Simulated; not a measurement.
Program: an electronic-structure code. Geometries: PBE0-D4/def2-TZVP. ΔE: electronic, gas phase. CCSD(T)/CBS is the MP2 limit (def2-TZVPP, def2-QZVPP) plus CCSD(T) − MP2 in def2-TZVPP, frozen cores. This one scheme is used for every species. DFT in def2-TZVPP. Scalar relativity is left out up to krypton. Each species was taken in one conformer, which may not be the lowest.

`[CH3][Zn][CH2]S` + `[SiH3]N[SiH3]` → `[CH3][Zn][N]([SiH3])[SiH3]` + CH₃SH  (ligand exchange at a Zn–C bond)

(1) Is it downhill or uphill in electronic energy at CCSD(T)/CBS, and by how much? (An estimate is asked.)

(2) What do these levels give: r2SCAN-D4, PBE0-D4, B2PLYP, PBE, r2SCAN, MP2/def2-QZVPP? (Estimate.)

Largest T1 diagnostic among the species: 0.014.

Answers

(1) The program gave: Downhill: ΔE = -0.74 eV.

(2) Computed: r2SCAN-D4 -0.72, PBE0-D4 -0.69, B2PLYP -0.71, PBE -0.62, r2SCAN -0.71, MP2/def2-QZVPP -0.76 eV.

The D4 term adds −0.05 eV with B3LYP and −0.03 eV with PBE0; it sums over pairs of atoms, weighted by their polarisabilities, and B3LYP, whose exchange is more repulsive, gets the larger term. From PBE to PBE0 (25 % exact exchange), in def2-TZVPP and without D4, ΔE moves by −0.04 eV.

B3LYP here is the variant with VWN-RPA as its local correlation; programs differ in this.

Wall-clock times of runs on species here: PBE0-D4/def2-TZVP vibrational analysis (3 runs), 7.5 s to 2.8 min each. They ran on 2 to 4 threads of AMD EPYC 7R13 or Intel Xeon 6975P-C (where recorded), plus one NVIDIA H100 GPU for one of the runs. Some shared hosts and GPUs; development build.
